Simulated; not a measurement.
Reactions of F2H2OSTi (`[OH][Ti]([F])([F])[SH]`).

Gas-phase electronic energies from the program, PBE0-D4/def2-TZVP geometries. CBS: MP2 limit from def2 TZ/QZ plus the TZ coupled-cluster correction, frozen cores. This one scheme is used for every species. Functionals use def2-TZVPP. B3LYP here is the variant with VWN-RPA as its local correlation; programs differ in this. For Br, Ti outer-core shells are correlated without core-valence functions, which leaves a few kJ/mol of doubt a bond. Scalar relativity is left out up to krypton. Each species was taken in one conformer, which may not be the lowest.

```
                                                         reaction  CCSD(T)/CBS(def2) (kJ/mol)
   `[OH][Ti]([F])([F])[SH]` + H–F → `[F][Ti]([F])([F])[SH]` + H₂O                         -31
  `[OH][Ti]([F])([F])[SH]` + H₂O → `[OH][Ti]([OH])([F])[F]` + H₂S                         -27
   `[OH][Ti]([F])([F])[SH]` + H–F → `[OH][Ti]([F])([F])[F]` + H₂S                           ?
  `[OH][Ti]([F])([F])[SH]` + HCl → `[F][Ti]([F])([SH])[Cl]` + H₂O                           ?
 `[OH][Ti]([F])([F])[SH]` + NH₃ → `[NH2][Ti]([OH])([F])[F]` + H₂S                          22
  `[OH][Ti]([F])([F])[SH]` + HBr → `[OH][Ti]([F])([F])[Br]` + H₂S                         -58
  `[OH][Ti]([F])([F])[SH]` + H₂S → `[F][Ti]([F])([SH])[SH]` + H₂O                          32
`[OH][Ti]([F])([F])[SH]` + CH₃OH → `C[O][Ti]([OH])([F])[F]` + H₂S                         -50
 `[OH][Ti]([F])([F])[SH]` + HCl → `[OH][Ti]([F])([SH])[Cl]` + H–F                           ?
```

(1) Fill in the missing values. (Estimate.)

Largest T1 diagnostic: 0.026, for `[F][Ti]([F])([SH])[SH]`, so its coupled-cluster energy is less sure.

Results:

(1) Computed: `[OH][Ti]([F])([F])[SH]` + H–F → `[OH][Ti]([F])([F])[F]` + H₂S: -67.0 kJ/mol; `[OH][Ti]([F])([F])[SH]` + HCl → `[F][Ti]([F])([SH])[Cl]` + H₂O: -21.6 kJ/mol; `[OH][Ti]([F])([F])[SH]` + HCl → `[OH][Ti]([F])([SH])[Cl]` + H–F: +7.6 kJ/mol.

Wall times of runs on species here (2 to 10 atoms): PBE0-D4/def2-TZVPP single point (17 runs), 0.15 to 17 s each on 2 to 4 threads, plus one NVIDIA H100 GPU for one of the runs; PBE0-D4/def2-TZVP vibrational analysis (14 runs), 0.8 s to 2.5 min each on 2 to 4 threads, plus one NVIDIA H100 GPU for one of the runs. They ran on various AMD EPYC, Arm Neoverse and Intel Xeon processors (where recorded). Some hosts and some GPUs were shared, so the times are rough. The program was a development build.
